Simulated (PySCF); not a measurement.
Compound: CH6N2O2Si.
Z-matrix (Å and degrees, PBE0-D3(BJ)/def2-SVP geometry), rows numbered from 1:
```
N 
Si  1  1.7160
N   2  1.7143  1  109.98
C   2  1.9315  1  103.12  3   123.05
O   4  1.2056  2  124.06  1  -154.23
O   4  1.3491  2  114.31  1    27.01
H   1  1.0137  2  118.29  3  -149.83
H   1  1.0128  2  122.31  3    61.54
H   2  1.4975  1  119.52  3  -121.12
H   3  1.0141  2  120.47  1    54.64
H   3  1.0134  2  119.23  1  -160.56
H   6  0.9735  4  106.59  2   179.06
```

Level of theory: PySCF, PBE0-D3(BJ)/def2-SVP geometry optimisation, gas phase.

Masses are those of the commonest isotopes; rigid-rotor values at the optimised geometry. The values belong to one conformer with, in the numbering `[NH2:1][SiH:2]([NH2:3])[C:4](=[O:5])[OH:6]`, H–N1–Si2–N3 -150° and 62°, N1–Si2–N3–H 55° and -161°, N1–Si2–C4–O5 -154°, Si2–C4–O6–H 179°.

Q: What are A, B and C (MHz)?

A: Ia = 122.12, Ib = 221.60, Ic = 318.83 u·Å²; 505379 MHz·u·Å²/I gives A = 4138, B = 2281, C = 1585 MHz.

Q: Classify the top.

A: An asymmetric top; Ray's κ = -0.455.

Q: Is it planar, by Δ = Ic − Ia − Ib?

A: Not planar: Δ = Ic − Ia − Ib = -24.89 u·Å². For a rigid frame Δ = −2 Σ m c², so Σ m c² = 12.45 u·Å² lies off the ab plane: 5.51 from hydrogen and 6.94 from heavier atoms. The atom farthest from that plane is 1.86 Å away.

Q: Give the coordinates in the principal-axis frame, origin at the centre of mass.

A: The sense of each axis is arbitrary; atoms in the order of the calculation.
```tsv
atom	mass (u)	a (Å)	b (Å)	c (Å)
N1	14.003	-1.154	1.551	-0.272
Si2	27.977	-0.790	0.009	0.387
N3	14.003	-1.795	-1.184	-0.325
C4	12.000	1.096	-0.191	0.021
O5	15.995	1.652	-1.254	-0.094
O6	15.995	1.769	0.974	-0.074
H7	1.008	-0.409	2.236	-0.329
H8	1.008	-2.067	1.978	-0.177
H9	1.008	-0.922	-0.213	1.862
H10	1.008	-1.832	-1.290	-1.332
H11	1.008	-1.919	-2.072	0.148
H12	1.008	2.700	0.744	-0.242
```

Q: Which lines would a microwave search look for?

A: The dipole components are |μa| = 0.84 D, |μb| = 1.44 D, |μc| = 0.52 D. Intensities carry the squares of the components, which stand as 0.34 : 1.00 : 0.13 (a : b : c). Some lines, for components of 0.1 D or more:

| type | branch | J(Ka,Kc) | MHz | lower level (cm⁻¹) |
| --- | --- | --- | --- | --- |
| a | Q | 1(1,0) ← 1(1,1) | 695 | 0.191 |
| c | Q | 3(1,3) ← 3(0,3) | 785 | 0.748 |
| c | Q | 2(1,2) ← 2(0,2) | 1324 | 0.381 |
| a | Q | 2(1,1) ← 2(1,2) | 2086 | 0.426 |
| b | Q | 1(1,0) ← 1(0,1) | 2553 | 0.129 |
| b | Q | 2(1,1) ← 2(0,2) | 3410 | 0.381 |
| a | R | 1(0,1) ← 0(0,0) | 3866 | 0.000 |
| a | Q | 3(1,2) ← 3(1,3) | 4149 | 0.775 |
| c | Q | 2(2,1) ← 2(1,1) | 5573 | 0.495 |
| b | R | 2(0,2) ← 1(1,1) | 5712 | 0.191 |
| b | R | 1(1,1) ← 0(0,0) | 5723 | 0.000 |
| c | R | 1(1,0) ← 0(0,0) | 6419 | 0.000 |
| a | R | 2(1,1) ← 1(1,0) | 8427 | 0.214 |
| b | R | 3(0,3) ← 2(1,2) | 9677 | 0.426 |
| c | Q | 3(3,1) ← 3(2,1) | 10362 | 1.093 |
| b | Q | 3(3,0) ← 3(2,1) | 10386 | 1.093 |
| a | R | 3(1,3) ← 2(1,2) | 10462 | 0.426 |
| c | R | 2(1,1) ← 1(0,1) | 10980 | 0.129 |
| a | R | 3(0,3) ← 2(0,2) | 11001 | 0.381 |
| b | R | 3(1,3) ← 2(0,2) | 11786 | 0.381 |
| a | R | 3(2,1) ← 2(2,0) | 12193 | 0.686 |
| b | R | 2(2,1) ← 1(1,0) | 14000 | 0.214 |
| c | R | 2(2,0) ← 1(1,0) | 14162 | 0.214 |
| c | R | 2(2,1) ← 1(1,1) | 14696 | 0.191 |
| b | R | 2(2,0) ← 1(1,1) | 14857 | 0.191 |
| c | R | 3(2,1) ← 2(1,1) | 17928 | 0.495 |
| c | R | 3(3,0) ← 2(2,0) | 22579 | 0.686 |

Q: Estimate the classical rotational partition function at 25 K, 100 K and 500 K.

A: Point group C1, symmetry number σ = 1; q = (√π/σ)·√((kT/h)³/(ABC)), k/h = 20836.6 MHz/K: 5450 at 25 K, 43600 at 100 K, 487000 at 500 K.

No PBE0-D3(BJ)/def2-SVP frequencies stand behind this structure, so it isn't proved a minimum. Zero-point vibration and centrifugal distortion are left out. A rigid rotor knows nothing of inversion at nitrogen, which can split or shift real lines. Quadrupole hyperfine structure (14N) is left out.

Hardware: one thread of an Arm Neoverse V1, no GPU (shared host). Cost: 72 s wall, 0.51 GiB resident at most. That covers the optimisation of the geometry.
